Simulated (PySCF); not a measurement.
Isomers of C4H8O3Si. Computed with TDDFT CAM-B3LYP/def2-SVPD, vertical, gas phase, core orbitals frozen in the response in PySCF 2.14.0, density-fitted response routines. Geometries: GFN2-xTB; one conformer of each isolated species. Triplets are in the Tamm–Dancoff approximation.

A. `COC(=O)[C@H]1OC[SiH2]1`
B. `CC(=O)C(=O)CO[SiH3]`
C. `[Si@@H]1(C)OC(CCO1)=O`

Lowest singlet levels (six at most, fewer where fewer were computed) with oscillator strengths:

1. 5.66 eV (f 0.001); 7.62 eV (f 0.018); 7.72 eV (f 0.016); 7.92 eV (f 0.014); 8.05 eV (f 0.018); 8.20 eV (f 0.192); T1 5.11 eV
2. 2.87 eV (f 0.000); 4.76 eV (f 0.000); 5.74 eV (f 0.025); 6.38 eV (f 0.000); 6.82 eV (f 0.000); 6.84 eV (f 0.001); T1 2.33 eV
3. 5.60 eV (f 0.011); 6.26 eV (f 0.001); 6.73 eV (f 0.023); 6.82 eV (f 0.027); 7.05 eV (f 0.080); 7.32 eV (f 0.050); T1 5.13 eV

Question: Which spectrum belongs to which structure?

Answer: 1 = C, 2 = B, 3 = A.
- A: S1 at 5.60 eV, HOMO→LUMO (42%), HOMO→LUMO+1 (25%); Löwdin shares by element: HOMO oxygen 60% or more, carbon 17% or more (atoms not listed hold the other 23%); LUMO silicon 38%, hydrogen 20% or more, carbon 8% or more (atoms not listed hold the other 34%); HOMO -8.85 and LUMO 0.30 eV.
- B: S1 at 2.87 eV, HOMO→LUMO (97%); Löwdin shares by element: HOMO oxygen 57% or more, carbon 22% or more (atoms not listed hold the other 22%); LUMO oxygen 44% or more, carbon 43% or more; HOMO -8.80 and LUMO -1.44 eV; point group Cs, 4 of its 6 listed states under f = 0.0005.
- C: S1 at 5.66 eV, HOMO→LUMO (46%), HOMO→LUMO+2 (37%); Löwdin shares by element: HOMO oxygen 69% or more, carbon 20% or more; LUMO carbon 24% or more, silicon 14%, oxygen 12% or more (atoms not listed hold the other 50%); HOMO -9.45 and LUMO 0.77 eV.
A and C have S1 within 0.06 eV of each other; their strongest listed levels stand at 7.05 eV (f 0.080) and 8.20 eV (f 0.192).

Run times: 3 timed runs behind this (TDDFT CAM-B3LYP/def2-SVPD; inputs of 16 atoms) took 2 to 2.1 min of wall time each, on one thread of Arm Neoverse N1. The hosts were shared with other jobs.
